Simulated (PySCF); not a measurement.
PySCF input (HF/def2-TZVPD):

```python
from pyscf import gto, scf, dft

mol = gto.M(
    atom='''
    C    -0.58948698    0.07484221   -0.49893396
    C     0.83140566   -0.16547035   -0.19588443
    Cl    1.03358835   -1.27116161    1.24227772
    Cl    1.72363634    1.35556209    0.07352472
    Cl   -1.36654689   -1.03321451   -1.54127038
    Cl   -1.55295915    1.02081697    0.53079250
    H     1.30727087   -0.68028146   -1.02160706
    ''',
    basis='def2-tzvpd',
    charge=0,
    spin=1,
    verbose=4,
)

mf = scf.UHF(mol).density_fit(auxbasis='def2-universal-jkfit')
mf.conv_tol = 1e-9
mf.max_cycle = 100
mf.max_memory = 1500
mf.kernel()
if not mf.converged:
    mf = mf.newton()
    mf.kernel(mf.make_rdm1())
for _ in range(2):
    mo, _, stable, _ = mf.stability(return_status=True)
    if stable:
        break
    mf.kernel(mf.make_rdm1(mo, mf.mo_occ))
mf.analyze()
```

Output:

```
PySCF version 2.14.0

[INPUT] verbose = 4
[INPUT] num. atoms = 7
[INPUT] num. electrons = 81
[INPUT] charge = 0
[INPUT] spin (= nelec alpha-beta = 2S) = 1
[INPUT] symmetry False subgroup None
[INPUT] Mole.unit = angstrom
[INPUT] Symbol           X                Y                Z      unit          X                Y                Z       unit  Magmom
[INPUT]  1 C     -0.589486980000   0.074842210000  -0.498933960000 AA   -1.113968946197   0.141431279457  -0.942848538645 Bohr   0.0
[INPUT]  2 C      0.831405660000  -0.165470350000  -0.195884430000 AA    1.571128995813  -0.312693643236  -0.370167924767 Bohr   0.0
[INPUT]  3 Cl     1.033588350000  -1.271161610000   1.242277720000 AA    1.953198907041  -2.402147302961   2.347564661449 Bohr   0.0
[INPUT]  4 Cl     1.723636340000   1.355562090000   0.073524720000 AA    3.257200620948   2.561641094943   0.138941584185 Bohr   0.0
[INPUT]  5 Cl    -1.366546890000  -1.033214510000  -1.541270380000 AA   -2.582399358476  -1.952492451827  -2.912578902104 Bohr   0.0
[INPUT]  6 Cl    -1.552959150000   1.020816970000   0.530792500000 AA   -2.934667476137   1.929064496608   1.003052453973 Bohr   0.0
[INPUT]  7 H      1.307270870000  -0.680281460000  -1.021607060000 AA    2.470383914922  -1.285545647019  -1.930557550322 Bohr   0.0

nuclear repulsion = 504.130665656483
number of shells = 95
number of NR pGTOs = 403
number of NR cGTOs = 267
basis = def2-tzvpd
ecp = {}

******** <class 'pyscf.df.df_jk.DFUHF'> ********
method = DFUHF
initial guess = minao
damping factor = 0
level_shift factor = 0
DIIS = <class 'pyscf.scf.diis.CDIIS'>
diis_start_cycle = 1
diis_space = 8
diis_damp = 0
SCF conv_tol = 1e-09
SCF conv_tol_grad = None
SCF max_cycles = 100
direct_scf = False
number electrons alpha = 41  beta = 40
Set gradient conv threshold to 3.16228e-05
******** <class 'pyscf.df.df.DF'> ********
auxbasis = def2-universal-jkfit
init E= -1915.34071841083
  alpha nocc = 41  HOMO = -0.0904023277618329  LUMO = 0.0282071161397897
  beta  nocc = 40  HOMO = -0.35556344409067  LUMO = -0.0904023277618329

WARN: HOMO -0.0904023277618329 >= LUMO -0.0904023277618329

cycle= 1 E= -1914.09240817217  delta_E= 1.25  |g|= 0.605  |ddm|= 1.74
  alpha nocc = 41  HOMO = -0.440330830261645  LUMO = 0.0114730458242514
  beta  nocc = 40  HOMO = -0.457677391175222  LUMO = -0.129265248603527
  HOMO = -0.440330830262  LUMO = -0.129265248604  gap/eV = 8.46453
cycle= 2 E= -1914.17468497179  delta_E= -0.0823  |g|= 0.564  |ddm|= 1.23
  alpha nocc = 41  HOMO = -0.350954295772674  LUMO = 0.0478762258504376
  beta  nocc = 40  HOMO = -0.445700425110641  LUMO = 0.0172353439565143
  HOMO = -0.350954295773  LUMO = 0.0172353439565  gap/eV = 10.01895
cycle= 3 E= -1914.32434009701  delta_E= -0.15  |g|= 0.0664  |ddm|= 0.483
  alpha nocc = 41  HOMO = -0.36483615971915  LUMO = 0.0503763305218558
  beta  nocc = 40  HOMO = -0.452444886817125  LUMO = 0.0408626416655694
  HOMO = -0.364836159719  LUMO = 0.0408626416656  gap/eV = 11.03963
[...]
  beta  nocc = 40  HOMO = -0.454113012299977  LUMO = 0.0463209300023874
  HOMO = -0.376184681963  LUMO = 0.0463209300024  gap/eV = 11.49696
Extra cycle  E= -1914.33282414809  delta_E= -3.87e-11  |g|= 3.6e-06  |ddm|= 9.74e-06
converged SCF energy = -1914.33282414809  <S^2> = 0.77383379  2S+1 = 2.0236934
uhf_internal: lowest eigs of H = [0.32490767 0.34271155 0.35200914]
<class 'pyscf.df.df_jk.DFUHF'> wavefunction is stable in the internal stability analysis
**** SCF Summaries ****
Total Energy =                       -1914.332824148093323
Nuclear Repulsion Energy =             504.130665656483131
One-electron Energy =                -3647.986605358824818
Two-electron Energy =                 1229.523115554248307
Two-electron Coulomb Energy =         1350.525593936608402
DFT Exchange-Correlation Energy =     -121.002478382360096
HOMO-LUMO gap [eV] =                    11.496963302819543
**** MO energy ****
                             alpha | beta                alpha | beta
MO #1   energy= -104.880396459513  | -104.880017054894  occ= 1 | 1
MO #2   energy= -104.875687350898  | -104.875297901407  occ= 1 | 1
MO #3   energy= -104.860947571324  | -104.860604500627  occ= 1 | 1
MO #4   energy= -104.854831472493  | -104.853361371542  occ= 1 | 1
MO #5   energy= -11.3966314921069  | -11.4004089529252  occ= 1 | 1
MO #6   energy= -11.3905320788864  | -11.3625730536237  occ= 1 | 1
MO #7   energy= -10.607798393553   | -10.6073832078919  occ= 1 | 1
MO #8   energy= -10.6031855092233  | -10.6027625255972  occ= 1 | 1
MO #9   energy= -10.5885812801613  | -10.5882505667529  occ= 1 | 1
MO #10  energy= -10.5821842911259  | -10.5808008672716  occ= 1 | 1
MO #11  energy= -8.07510666664816  | -8.07599343854308  occ= 1 | 1
MO #12  energy= -8.07312014484665  | -8.07276699461732  occ= 1 | 1
MO #13  energy= -8.07301527255616  | -8.07135641252229  occ= 1 | 1
MO #14  energy= -8.07047025722026  | -8.07064936864928  occ= 1 | 1
MO #15  energy= -8.06856200875872  | -8.0681222497377   occ= 1 | 1
MO #16  energy= -8.06838700749759  | -8.06606451298994  occ= 1 | 1
MO #17  energy= -8.05593996372009  | -8.0548008611212   occ= 1 | 1
MO #18  energy= -8.05382009300801  | -8.05353018006985  occ= 1 | 1
MO #19  energy= -8.05363360379441  | -8.05337661397753  occ= 1 | 1
MO #20  energy= -8.05111426885577  | -8.04663303282972  occ= 1 | 1
MO #21  energy= -8.04716484780945  | -8.0462684749872   occ= 1 | 1
MO #22  energy= -8.04704168976717  | -8.04512795517212  occ= 1 | 1
MO #23  energy= -1.26682948974576  | -1.24075629185157  occ= 1 | 1
MO #24  energy= -1.18466450743811  | -1.17920773061782  occ= 1 | 1
MO #25  energy= -1.13698083594315  | -1.13329507190617  occ= 1 | 1
MO #26  energy= -1.106705492734    | -1.09909509078899  occ= 1 | 1
MO #27  energy= -0.979762121362892 | -0.957970983063426 occ= 1 | 1
MO #28  energy= -0.813415610394713 | -0.781924775162729 occ= 1 | 1
MO #29  energy= -0.697564928902523 | -0.684862309338861 occ= 1 | 1
MO #30  energy= -0.661774170473785 | -0.650023006737435 occ= 1 | 1
MO #31  energy= -0.657335168383357 | -0.606370689160628 occ= 1 | 1
MO #32  energy= -0.597176854257519 | -0.588557224488391 occ= 1 | 1
MO #33  energy= -0.568253479236066 | -0.533393950750517 occ= 1 | 1
MO #34  energy= -0.513816761844173 | -0.51166633512068  occ= 1 | 1
MO #35  energy= -0.508913886919144 | -0.489505283710315 occ= 1 | 1
MO #36  energy= -0.485567827649809 | -0.48033652233638  occ= 1 | 1
MO #37  energy= -0.4821400713348   | -0.475276294711827 occ= 1 | 1
MO #38  energy= -0.472526460199713 | -0.468153128335571 occ= 1 | 1
MO #39  energy= -0.46452400936031  | -0.461926834294907 occ= 1 | 1
MO #40  energy= -0.45551655902786  | -0.454113012299977 occ= 1 | 1
MO #41  energy= -0.37618468196348  | 0.0463209300023874 occ= 1 | 0
MO #42  energy= 0.0490287338141038 | 0.0510192865423127 occ= 0 | 0
MO #43  energy= 0.055739827013969  | 0.0562650316908667 occ= 0 | 0
MO #44  energy= 0.062056443720158  | 0.0625060409683141 occ= 0 | 0
MO #45  energy= 0.0633378066624015 | 0.0673061428743522 occ= 0 | 0
MO #46  energy= 0.0799463193472678 | 0.0804823935714431 occ= 0 | 0
MO #47  energy= 0.0909374426936288 | 0.0920665697336015 occ= 0 | 0
MO #48  energy= 0.0960094419097596 | 0.097558611529015  occ= 0 | 0
MO #49  energy= 0.0989196220779944 | 0.100111249451491  occ= 0 | 0
MO #50  energy= 0.105121341475104  | 0.106039434620866  occ= 0 | 0
MO #51  energy= 0.117408310770748  | 0.119449084902698  occ= 0 | 0
MO #52  energy= 0.117936373525337  | 0.123759702923255  occ= 0 | 0
MO #53  energy= 0.129489093280651  | 0.129871324365291  occ= 0 | 0
MO #54  energy= 0.134317753149752  | 0.134467842061798  occ= 0 | 0
MO #55  energy= 0.14941713346103   | 0.155237831240435  occ= 0 | 0
MO #56  energy= 0.157248827638994  | 0.164128410897629  occ= 0 | 0
MO #57  energy= 0.162701629510581  | 0.173287361076412  occ= 0 | 0
MO #58  energy= 0.176832766667568  | 0.189417990906335  occ= 0 | 0
MO #59  energy= 0.20216940837968   | 0.204426907991369  occ= 0 | 0
MO #60  energy= 0.215339827913582  | 0.221465871067399  occ= 0 | 0
MO #61  energy= 0.223114453530197  | 0.226784142679136  occ= 0 | 0
MO #62  energy= 0.230403915516581  | 0.231475098791842  occ= 0 | 0
MO #63  energy= 0.233213071075785  | 0.235533089845846  occ= 0 | 0
MO #64  energy= 0.245765750230212  | 0.250989337364795  occ= 0 | 0
MO #65  energy= 0.266870996232711  | 0.271016943123619  occ= 0 | 0
MO #66  energy= 0.273605108886823  | 0.274811606520931  occ= 0 | 0
MO #67  energy= 0.290053200921809  | 0.290813266139796  occ= 0 | 0
MO #68  energy= 0.301875738281854  | 0.301649354344789  occ= 0 | 0
MO #69  energy= 0.306454807779135  | 0.309133626089464  occ= 0 | 0
MO #70  energy= 0.312215374812616  | 0.314583397898882  occ= 0 | 0
MO #71  energy= 0.323206703510145  | 0.327973402265408  occ= 0 | 0
MO #72  energy= 0.328322732956354  | 0.332757067046424  occ= 0 | 0
MO #73  energy= 0.341902994066429  | 0.346924575743122  occ= 0 | 0
MO #74  energy= 0.345689178194491  | 0.347131349443903  occ= 0 | 0
MO #75  energy= 0.347825723335375  | 0.356705459021691  occ= 0 | 0
MO #76  energy= 0.359288099410721  | 0.360600397713878  occ= 0 | 0
MO #77  energy= 0.360449007368686  | 0.362650895349959  occ= 0 | 0
MO #78  energy= 0.369871934906172  | 0.374585015355009  occ= 0 | 0
MO #79  energy= 0.371349862522349  | 0.376726438712632  occ= 0 | 0
MO #80  energy= 0.377395403626116  | 0.381177394123149  occ= 0 | 0
MO #81  energy= 0.383553293394523  | 0.38629117315413   occ= 0 | 0
MO #82  energy= 0.385831857395976  | 0.387133625256122  occ= 0 | 0
MO #83  energy= 0.38888940674563   | 0.394312296225846  occ= 0 | 0
MO #84  energy= 0.397663512297281  | 0.399503065540068  occ= 0 | 0
MO #85  energy= 0.401325586374821  | 0.403432667915724  occ= 0 | 0
MO #86  energy= 0.411235279379345  | 0.41551332105267   occ= 0 | 0
MO #87  energy= 0.418210761893325  | 0.424949990825373  occ= 0 | 0
MO #88  energy= 0.431514278657296  | 0.438195532629554  occ= 0 | 0
MO #89  energy= 0.438565507066894  | 0.445228358846411  occ= 0 | 0
MO #90  energy= 0.446232609921503  | 0.453731465131283  occ= 0 | 0
MO #91  energy= 0.464175462503383  | 0.468658115194126  occ= 0 | 0
MO #92  energy= 0.480939262317407  | 0.484613532208164  occ= 0 | 0
MO #93  energy= 0.508947133235595  | 0.512516724085303  occ= 0 | 0
MO #94  energy= 0.522349836608857  | 0.526438801065333  occ= 0 | 0
MO #95  energy= 0.533114325520706  | 0.535225806491745  occ= 0 | 0
MO #96  energy= 0.550769517299072  | 0.553526693158121  occ= 0 | 0
MO #97  energy= 0.552843001742812  | 0.554921759622373  occ= 0 | 0
MO #98  energy= 0.570298163196668  | 0.573081469131536  occ= 0 | 0
MO #99  energy= 0.590671031264987  | 0.596740750438238  occ= 0 | 0
MO #100 energy= 0.604143953134862  | 0.605995695026878  occ= 0 | 0
MO #101 energy= 0.610739139213607  | 0.611933096753532  occ= 0 | 0
MO #102 energy= 0.627887147107467  | 0.638889832643364  occ= 0 | 0
MO #103 energy= 0.637948676708728  | 0.653297287734637  occ= 0 | 0
MO #104 energy= 0.65946001835351   | 0.666217790837029  occ= 0 | 0
[...]
```

It need not be the lowest isomer of its formula.
